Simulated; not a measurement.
Reaction (ligand exchange at a B–O bond): `BOC#N` + `C#CS` → `BSC#C` + `N#CO`

Isolated molecules relaxed with PBE0-D4/def2-TZVP; ΔE leaves out vibrations. CCSD(T)/CBS adds triple-zeta CCSD(T) − MP2 to the extrapolated MP2 energy (def2 sets, frozen cores). This one scheme is used for every species. DFT in def2-TZVPP. HSE06 is defined as in plane-wave codes. One conformer a species, not always the lowest.

(1) Is it downhill or uphill in electronic energy at CCSD(T)/CBS, and by how much? (Estimate.)

(2) What do these levels give: LDA (SPW92), PBE0-D4, r2SCANh-D4, r2SCAN0-D4, BHLYP-D4, revPBE, r2SCAN, PBE0, r2SCAN0, HSE06, HF/def2-SVP, HF/def2-TZVPP? (Best estimate.)

(3) What do rigid-rotor, harmonic-oscillator terms from PBE0-D4/def2-TZVP frequencies (298.15 K, 1 bar) make of the CCSD(T)/CBS value? (Estimate.)

Largest T1 diagnostic among the species: 0.016.

## Answers

(1) Computed: Uphill: ΔE = +15.3 kcal/mol.

(2) Computed: LDA (SPW92) 3.7, PBE0-D4 9.8, r2SCANh-D4 10.7, r2SCAN0-D4 11.5, BHLYP-D4 22.1, revPBE 10.0, r2SCAN 10.4, PBE0 10.4, r2SCAN0 11.6, HSE06 10.3, HF/def2-SVP 33.4, HF/def2-TZVPP 33.3 kcal/mol.

(3) The calculation gave: ΔZPE = +1.3 kcal/mol, ΔH = +16.4 kcal/mol, ΔS = -12 J/(mol·K), ΔG = +17.2 kcal/mol.

Leaving LDA and LC-ωPBE aside and taking each functional with its dispersion term where it has one, the values, not all of them listed here, spread over 14.3 kcal/mol, from revPBE-D4 to BHLYP-D4. LDA lies −4.7 kcal/mol from PBE without D4. In def2-TZVPP, CCSD(T) changes the Hartree–Fock value by −17.8 kcal/mol (the triples alone add −3.4 kcal/mol) and MP2 changes it by −22.4 kcal/mol. From PBE to PBE0 (25 % exact exchange), in def2-TZVPP and without D4, ΔE moves by +2.0 kcal/mol.

Wall times of runs on species here (4 to 7 atoms): CCSD(T)/def2-SVP single point (4 runs), 0.8 to 1.6 s each; BHLYP-D4/def2-TZVPP single point (4 runs), 1.6 to 2.7 s each; r2SCAN0-D4/def2-TZVPP single point (4 runs), 2.4 to 4 s each; PBE0-D4/def2-TZVP vibrational analysis (4 runs), 22 s to 1.7 min each. They ran on 2 threads of various AMD EPYC, Arm Neoverse and Intel Xeon processors (where recorded). Some hosts were shared, so the times are rough. The program was a development build.
